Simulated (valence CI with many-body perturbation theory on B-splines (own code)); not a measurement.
## Energy levels of Fl CVIII

Level of theory: configuration interaction combined with many-body perturbation theory (CI+MBPT): five valence electrons over a frozen Dirac-Fock core [He], a basis of 9 s, 9 p, 8 d, 6 f, 3 g, 1 h functions for each j, with the one-electron correlation potential Σ1, the two-electron term Σ2, the three-electron term Σ3, Breit, model QED; selected CI, second order for the rest (own B-spline code, finite nucleus).

The last digits are not significant, and no measured levels were compared; by estimate large intervals hold to a few tenths of a per cent, small ones and those within an open d or f shell to about a per cent. Among the levels kept, up to 1800 cm⁻¹ of a level comes from second order outside the variational space, and about a tenth of that is noise between levels of different J, which matters for small intervals. The start configuration was taken from a lighter ion of the sequence.

Levels 1 to 43 of 43, with energies above the lowest level, (2s^2 2p1/2^2 2p3/2) J=3/2. "Leading %" is the weight of the configuration and term that name the level; weights of strongly mixed levels are sums over their largest components and can fall short. In the jj column 3d3/2^4 stands for four electrons in 3d with j = 3/2. Lifetimes count E1, E2, E3, M1 and M2 decay at the calculated energies, and are blank where another channel may lead or the interval is too uncertain; long ones can be off by a factor of two.

```tsv
No.	Configuration	Term	J	E (× 10³ cm⁻¹)	Leading %	Leading jj	Lifetime
1	2s2 2p3	2P°	3/2	0.00	50	2s^2 2p1/2^2 2p3/2 (100 %)	
2	2s2 2p3	4S°	3/2	99446	56	2s^2 2p1/2 2p3/2^2 (100 %)	71.0 fs
3	2s2 2p3	2D°	5/2	99522	100	2s^2 2p1/2 2p3/2^2 (100 %)	340 fs
4	2s2 2p3	2P°	1/2	100490	100	2s^2 2p1/2 2p3/2^2 (100 %)	132 fs
5	2s 2p4	4P	5/2	104280	67	2s 2p1/2^2 2p3/2^2 (100 %)	2.67 fs
6	2s 2p4	2S	1/2	105970	66	2s 2p1/2^2 2p3/2^2 (100 %)	827 as
7	2s 2p4	2P	3/2	106000	55	2s 2p1/2^2 2p3/2^2 (100 %)	423 as
8	2s2 2p2 3s	4P	1/2	157370	45	2s^2 2p1/2^2 3s (100 %)	415 as
9	2s2 2p2 3p	2P°	1/2	158860	48	2s^2 2p1/2^2 3p1/2 (100 %)	28.1 fs
10	2s2 2p2 3p	2P°	3/2	188230	37	2s^2 2p1/2^2 3p3/2 (100 %)	4.76 fs
11	2s2 2p2 3d	2D	3/2	189420	44	2s^2 2p1/2^2 3d3/2 (100 %)	608 as
12	2s2 2p2 3d	2D	5/2	195150	38	2s^2 2p1/2^2 3d5/2 (100 %)	113 as
13	2s2 2p3	2P°	3/2	200680	50	2s^2 2p3/2^3 (99 %)	22.7 fs
14	2s 2p4	4P	3/2	204510	88	2s 2p1/2 2p3/2^3 (100 %)	842 as
15	2s 2p4	2D	5/2	204770	67	2s 2p1/2 2p3/2^3 (100 %)	855 as
16	2s 2p4	2D	3/2	206040	59	2s 2p1/2 2p3/2^3 (100 %)	359 as
17	2s 2p4	2P	1/2	206080	66	2s 2p1/2 2p3/2^3 (100 %)	356 as
18	2p5	2P°	3/2	211480	99	2p1/2^2 2p3/2^3 (99 %)	287 as
19	2s2 2p2 4s	4P	1/2	242680	45	2s^2 2p1/2^2 4s (100 %)	631 as
20	2s2 2p2 4p	2P°	1/2	243230	48	2s^2 2p1/2^2 4p1/2 (100 %)	1.01 fs
21	2s2 2p2 4p	2P°	3/2	255290	37	2s^2 2p1/2^2 4p3/2 (100 %)	4.22 fs
22	2s2 2p2 4d	2D	3/2	255770	44	2s^2 2p1/2^2 4d3/2 (100 %)	829 as
23	2s2 2p2 3s	4P	3/2	257300	88	2s^2 2p1/2 2p3/2 3s (100 %)	724 as
24	2s2 2p2 3s	2D	5/2	257360	66	2s^2 2p1/2 2p3/2 3s (100 %)	608 as
25	2s2 2p2 3s	2P	1/2	257450	67	2s^2 2p1/2 2p3/2 3s (100 %)	315 as
26	2s2 2p2 3s	2D	3/2	257510	64	2s^2 2p1/2 2p3/2 3s (100 %)	330 as
27	2s2 2p2 4d	2D	5/2	258220	38	2s^2 2p1/2^2 4d5/2 (100 %)	268 as
28	2s2 2p2 4f	2F°	5/2	258380	42	2s^2 2p1/2^2 4f5/2 (98 %)	494 as
29	2s2 2p2 3p	4P°	1/2	258680	50	2s^2 2p1/2 2p3/2 3p1/2 (100 %)	29.6 fs
30	2s2 2p2 3p	4D°	3/2	258690	52	2s^2 2p1/2 2p3/2 3p1/2 (100 %)	30.3 fs
31	2s2 2p2 3p	2F°	5/2	258720	51	2s^2 2p1/2 2p3/2 3p1/2 (98 %)	15.5 fs
32	2s2 2p2 4f	2F°	7/2	259480	39	2s^2 2p1/2^2 4f7/2 (100 %)	511 as
33	2s2 2p2 3p	2P°	3/2	259760	43	2s^2 2p1/2 2p3/2 3p1/2 (98 %)	11.8 fs
34	2s 2p3 3s	4P°	5/2	261590	50	2s 2p1/2^2 2p3/2 3s (100 %)	820 as
35	2s 2p3 3s	2P°	3/2	262130	35	2s 2p1/2^2 2p3/2 3s (99 %)	344 as
36	2s 2p3 3s	2P°	1/2	263130	44	2s 2p1/2^2 2p3/2 3s (100 %)	227 as
37	2s 2p3 3p	2D	5/2	263140	28	2s 2p1/2^2 2p3/2 3p1/2 (100 %)	233 as
38	2s 2p3 3p	4P	3/2	263220	30	2s 2p1/2^2 2p3/2 3p1/2 (100 %)	581 as
39	2s 2p3 3s	2P°	3/2	263370	41	2s 2p1/2^2 2p3/2 3s (99 %)	380 as
40	2s 2p3 3p	2P	1/2	264560	37	2s 2p1/2^2 2p3/2 3p1/2 (100 %)	172 as
41	2s 2p3 3p	2D	3/2	264570	37	2s 2p1/2^2 2p3/2 3p1/2 (100 %)	243 as
42	2s2 2p2 5s	4P	1/2	280000	45	2s^2 2p1/2^2 5s (100 %)	1.07 fs
43	2s2 2p2 5p	2P°	1/2	280270	48	2s^2 2p1/2^2 5p1/2 (100 %)	1.38 fs
```

The ionisation energy to 2s2 2p2 3P_0 of the next ion comes out as 42190 eV. All 43 levels together are meant to be complete up to 286200 × 10³ cm⁻¹.

Cost: the calculation behind this took 5.1 min on one thread of Arm Neoverse N1. The host was shared with other jobs, which can slow a run.
